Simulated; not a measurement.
Relaxation of a periodic cell of 17 atoms, Si$_{16}$F (host Si, host structure diamond, interstitial F), cell charge -1, to a largest force component of 0.03 eV/Å in at most 60 steps.

All numbers below come from an electronic-structure code, DFT PBEsol, scalar-relativistic, plane waves, PAW. Settings: PAW set soft_1, cutoff 420 eV, k mesh 2x2x2, fermi-dirac smearing 0.02 eV, no spin polarisation.

```xyz
17
Lattice="0.0000 5.4300 5.4300 5.4300 0.0000 5.4300 5.4300 5.4300 0.0000" Properties=species:S:1:pos:R:3
Si 0.000 0.000 0.000
Si 1.357 1.357 1.357
Si 2.715 2.715 0.000
Si 4.072 4.072 1.357
Si 2.715 0.000 2.715
Si 4.072 1.357 4.072
Si 5.430 2.715 2.715
Si 6.787 4.072 4.072
Si 0.000 2.715 2.715
Si 1.357 4.072 4.072
Si 2.715 5.430 2.715
Si 4.072 6.787 4.072
Si 2.715 2.715 5.430
Si 4.072 4.072 6.787
Si 5.430 5.430 5.430
Si 6.787 6.787 6.787
F 8.139 8.186 8.217
```

Question: Where does it end, and by what steps?

Answer: The run converged. Limits of this set-up: PAW files made for another functional, charged cell in a uniform background, uncorrected. After 3 steps the energy has fallen by 0.027 eV; F17 moved furthest, 0.08 Å.

| step | energy less start (eV) | largest force component (eV/Å) | accepted |
| --- | --- | --- | --- |
| 0 | 0.0000 | 0.223 | yes |
| 1 | -0.0230 | 0.079 | yes |
| 2 | -0.0254 | 0.035 | yes |
| 3 | -0.0265 | 0.003 | yes |

```xyz
17
Lattice="0.0000 5.4300 5.4300 5.4300 0.0000 5.4300 5.4300 5.4300 0.0000" Properties=species:S:1:pos:R:3
Si -0.001 0.003 0.005
Si 1.369 1.372 1.374
Si 2.715 2.717 0.014
Si 4.060 4.063 1.374
Si 2.715 0.012 2.719
Si 4.060 1.372 4.065
Si 5.420 2.717 2.719
Si 6.787 4.075 4.076
Si 0.008 2.718 2.720
Si 1.369 4.064 4.066
Si 2.714 5.424 2.719
Si 4.074 6.788 4.078
Si 2.714 2.718 5.426
Si 4.074 4.077 6.789
Si 5.430 5.431 5.432
Si 6.784 6.787 6.789
F 8.144 8.149 8.152
```

Time of the run: 31 s on 1 thread of Arm Neoverse V1 (shared host), peak memory 0.52 GiB.
